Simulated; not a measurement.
Correlation energies from several functionals, in hartree. Species: Yb [Xe] 4f14 6s2; Ca+ [Ar] 4s1; K+ [Ar]; Eu [Xe] 4f7 6s2; Rg [Rn] 5f14 6d10 7s1. Method: non-relativistic Kohn-Sham, LDA (Slater exchange, Perdew-Wang correlation), spin-polarised, spherical densities, point nucleus; computed with a radial shooting solver on a logarithmic mesh with Libxc functionals. Every spin shell is full or empty, so the densities are truly spherical. Functionals are evaluated on that one density, not self-consistently.

| functional | Yb | Ca+ | K+ | Eu | Rg |
|---|---|---|---|---|---|
| PW92 | -7.1099 | -1.5360 | -1.4704 | -6.1736 | -12.087 |
| VWN5 | -7.1395 | -1.5431 | -1.4772 | -6.1997 | -12.133 |
| PZ | -7.1135 | -1.5330 | -1.4679 | -6.1668 | -12.103 |
| Wigner | -3.7655 | -0.95855 | -0.93948 | -3.2913 | -6.0215 |
| Chachiyo | -7.0279 | -1.5096 | -1.4444 | -6.0902 | -11.967 |
| PBE | -4.1262 | -0.74848 | -0.72331 | -3.5213 | -7.3482 |
| PBEsol | -4.6350 | -0.87059 | -0.83928 | -3.9698 | -8.1624 |
| LYP | -3.7367 | -0.80486 | -0.77212 | -3.2464 | -6.1987 |
| P86 | -4.6523 | -0.85533 | -0.82168 | -3.9846 | -8.2103 |
| PW91 | -4.4341 | -0.82081 | -0.79133 | -3.7946 | -7.8476 |
| AM05 | -6.6765 | -1.3973 | -1.3372 | -5.7798 | -11.469 |
| OP (B88) | -3.6477 | -0.77470 | -0.74882 | -3.1557 | -6.1185 |
| revTPSS | -4.1668 | -0.76796 | -0.74416 | -3.5624 | -7.3920 |
| SCAN | -4.1985 | -0.74395 | -0.70963 | -3.5704 | -7.4040 |
| r2SCAN | -4.2172 | -0.75126 | -0.71662 | -3.5870 | -7.4024 |

Time and hardware: 5 timed runs behind this took 0.19 to 0.53 s of wall time each (median 0.38 s), on one thread (processor not recorded).
